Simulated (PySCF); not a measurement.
## State search for TlAt

Unrestricted PBE0; PySCF, scalar-relativistic core potentials, basis sets Tl def2-SVP with ECP60, At def2-SVP with ECP60. Outer shells of the fragments: Tl 5d10 6s2 6p1; At 5d10 6s2 6p5.

Followed along the bond (rough minima from three points):

```tsv
2Ms+1	unpaired	⟨S²⟩ at the start	R at minimum (Å)	Te (eV)
1	none	0.00	2.95	0.00
3	σ ↑, π ↑	2.01	none in the scan	≤ 3.30
```

Solutions found at the starting distance of 2.855 Å, counted from the lowest of them; the search is not exhaustive and high or unbound solutions are not listed, so other states can lie among these:

```json
{"2Ms+1": "1", "unpaired": "none", "term": "¹Σ⁺", "E (eV)": "0.00", "⟨S²⟩": "0.00", "⟨Lz²⟩": "0.00", "μ (D)": "-3.78"}
{"2Ms+1": "3", "unpaired": "σ ↑, π ↑", "term": "³Π", "E (eV)": "3.36", "⟨S²⟩": "2.01", "⟨Lz²⟩": "1.00", "μ (D)": "-0.02"}
{"2Ms+1": "1", "unpaired": "σ ↑, π ↓", "term": "mixed", "E (eV)": "3.55", "⟨S²⟩": "1.01", "⟨Lz²⟩": "1.00", "μ (D)": "0.23"}
{"2Ms+1": "3", "unpaired": "π ↑↑", "term": "mixed", "E (eV)": "3.88", "⟨S²⟩": "2.00", "⟨Lz²⟩": "2.01", "μ (D)": "2.86"}
{"2Ms+1": "3", "unpaired": "π ↑↑", "term": "mixed", "E (eV)": "4.02", "⟨S²⟩": "2.00", "⟨Lz²⟩": "2.01", "μ (D)": "2.86"}
{"2Ms+1": "3", "unpaired": "σ ↑↑", "term": "³Σ⁺", "E (eV)": "4.66", "⟨S²⟩": "2.00", "⟨Lz²⟩": "0.00", "μ (D)": "0.54"}
```

A term symbol is given only where ⟨S²⟩ and ⟨Lz²⟩ are close to those of a pure state; real π, δ and φ orbitals otherwise mix terms. A positive dipole means Tl(−)At(+).

These are scalar-relativistic numbers at best; spin–orbit coupling would shift them, the dissociation energy most. Counting both spins, an empty level lies below a filled one in some of these solutions, because spin and occupation are held.

Timing: the PySCF run behind this (2 atoms in its input) took 7 s (wall time) on one thread (processor not recorded).
